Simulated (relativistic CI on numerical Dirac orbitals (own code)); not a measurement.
Method of calculation: Dirac-Coulomb-Breit CI, KLI orbitals optimised for each configuration, a model potential for QED, valence Slater integrals scaled by 0.85, P86 correlation energy added to each configuration (own radial code, finite nucleus).

CI space (outside the closed core [Xe] 4f14 5d10 6s2): 5f¹⁴6p⁶, 5f¹³6p⁶7s, 5f¹³6p⁶6d, 5f¹³6p⁶7p, 5f¹³6p⁶8s, 5f¹⁴6p⁵6d, 5f¹³6p⁶6f, 5f¹³6p⁶7d, 5f¹³6p⁶8p, 5f¹³6p⁶9s, 5f¹³6p⁶8d, 5f¹³6p⁶9p, 5f¹³6p⁶7f, 5f¹³6p⁶5g, 5f¹⁴6p⁵6f, 5f¹⁴6p⁵7s. Double excitations out of closed p, d and f shells are left out; levels of such configurations are missing from the list, as are those of other unlisted configurations, and high levels can miss mixing partners.

Correlation outside the listed configurations is missing or only estimated: errors of thousands of cm⁻¹ between configurations and terms are usual at this charge. Rates and lifetimes follow the computed energies and can be off by large factors. The fine structure of a lone outer electron comes out too small, for d and f at times inverted, and misplaced configurations move strength between like terms.

Outline of the computed level scheme of No III. Lowest level of each configuration: 5f¹⁴6p⁶ ¹S0 at 0.0000 eV; 5f¹³6p⁶7s ³F°4 at 4.3806 eV; 5f¹³6p⁶6d ³P°2 at 5.3267 eV; 5f¹³6p⁶7p ³D3 at 9.2293 eV; 5f¹³6p⁶8s ³F°4 at 15.0022 eV; 5f¹³6p⁶7d ³P°2 at 15.8967 eV.

Some strong electric-dipole decays among the lowest 45 levels: 5f¹³6p⁶7p ¹D2 → 5f¹³6p⁶7s ¹F°3 (9.8e+08 s⁻¹); 5f¹³6p⁶7d ³P°2 → 5f¹³6p⁶7p ³D3 (9.7e+08 s⁻¹); 5f¹³6p⁶7p ³G5 → 5f¹³6p⁶7s ³F°4 (9.6e+08 s⁻¹); 5f¹³6p⁶7d ³H°5 → 5f¹³6p⁶7p ³G4 (9.5e+08 s⁻¹); 5f¹³6p⁶7p ³G4 → 5f¹³6p⁶7s ³F°3 (9.0e+08 s⁻¹); 5f¹³6p⁶7d ³H°6 → 5f¹³6p⁶7p ³G5 (8.6e+08 s⁻¹); 5f¹³6p⁶7p ¹F3 → 5f¹³6p⁶7s ¹F°3 (7.1e+08 s⁻¹); 5f¹³6p⁶7d ³D°3 → 5f¹³6p⁶7p ³D3 (6.8e+08 s⁻¹).

Rates of lines that live on the mixing of spin multiplicities can be off by large factors.

LS names give the leading component of a level, which can be under half, so a name can repeat, a term be missing and a line seem to break the LS rules.

The run behind this took 4.3 s of wall time on one thread of Arm Neoverse N1. The host was shared with other jobs, which can slow a run.
